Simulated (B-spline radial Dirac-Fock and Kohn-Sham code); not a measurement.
## EELS cross sections of the Og N4 edge

System: neutral oganesson, configuration [Rn] 5f14 6d10 7s2 7p6 (predicted ground configuration). Model: the first Born approximation with generalised oscillator strengths from a Dirac-Hartree-Slater potential (longitudinal and transverse terms; continuum final states only, so no white lines or fine structure). Program: an atomic code on a B-spline grid. The edge is taken at 2031.9 eV (orbital energy of the model).

Input of the calculation (task.json; shells as n, l, electrons):

```json
{"items": [{
  "Z": 118,
  "q": 0,
  "cfg": [[1, 0, 2], [2, 0, 2], [2, 1, 6], [3, 0, 2], [3, 1, 6], [3, 2, 10], [4, 0, 2], [4, 1, 6], [4, 2, 10], [4, 3, 14], [5, 0, 2], [5, 1, 6], [5, 2, 10], [5, 3, 14], [6, 0, 2], [6, 1, 6], [6, 2, 10], [7, 0, 2], [7, 1, 6]],
  "A": 295,
  "rrms": 6.1352,
  "do": "eels",
  "beams": [[60, 10], [60, 50], [60, 100], [80, 5], [80, 10], [100, 5], [100, 20], [100, 50], [100, 100], [120, 20], [120, 100], [200, 10], [200, 20], [300, 100]]
}]}
```

Launch: `python xray2_run.py task.json out`

Generalised oscillator strength df/dE of the whole subshell in 10⁻³ per eV, against momentum transfer:

```tsv
q (1/a₀)	65 eV above	125 eV above	150 eV above	300 eV above
0.0400	1.22	1.17	1.16	1.10
0.0695	1.22	1.17	1.16	1.10
0.121	1.22	1.17	1.16	1.10
0.210	1.22	1.17	1.16	1.10
0.365	1.23	1.18	1.17	1.10
0.634	1.26	1.20	1.18	1.11
1.10	1.34	1.24	1.22	1.13
1.91	1.58	1.36	1.33	1.20
3.33	2.09	1.62	1.57	1.37
5.78	2.50	1.81	1.75	1.54
10.0	1.41	1.06	1.04	1.01
17.5	0.206	0.162	0.161	0.168
30.3	0.0163	0.0143	0.0144	0.0156
```

As q goes to zero the values tend to the optical oscillator strength. At 300 eV above the edge the largest value on this grid is at q = 5.78 per a₀; a free electron at rest would take up the loss of 2332 eV at q = 13.1 per a₀, where the Bethe ridge forms once the loss is well above the edge energy.
